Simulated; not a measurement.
Relaxation path of F3H3Si3 (drawn as F[Si@H]1[SiH2][Si]1(F)F). Level of theory: PBE/def2-TZVP, restricted.

```xyz
9

Si    -1.0163    -0.8268    -0.1589
F      1.9622    -0.3592    -1.5874
F      2.0062    -1.0601     1.2327
Si    -0.2549     1.2199     0.3368
Si     1.1800    -0.4304    -0.0954
F     -0.4126     2.3075    -0.9420
H     -1.5232    -1.5747     1.0011
H     -1.5650    -0.9478    -1.5177
H     -0.3763     1.6716     1.7308
```
Charge 0, spin multiplicity 1.

Energy above the end point at the optimiser's evaluations (trial steps that it rejected included):

(evaluation, kcal/mol): (1, 18.66); (2, 8.08); (3, 5.46); (4, 2.51); (5, 2.40); (6, 1.40); (7, 0.99); (8, 0.59); (9, 0.32); (10, 0.21); (11, 0.10); (12, 0.07); (13, 0.04); (14, 0.01); (15, 0.00); (16, 0.00); (17, 0.00); (18, 0.00)

Distances along the way (Å):

| evaluation | Si1–Si5 | Si1–Si4 | Si4–Si5 |
|---|---|---|---|
| 1 | 2.23 | 2.24 | 2.23 |
| 4 | 2.36 | 2.42 | 2.34 |
| 7 | 2.35 | 2.38 | 2.34 |
| 11 | 2.37 | 2.33 | 2.32 |
| 14 | 2.39 | 2.33 | 2.31 |
| 18 | 2.39 | 2.33 | 2.31 |

Outcome: the intended bonds are there; minimum (C1).
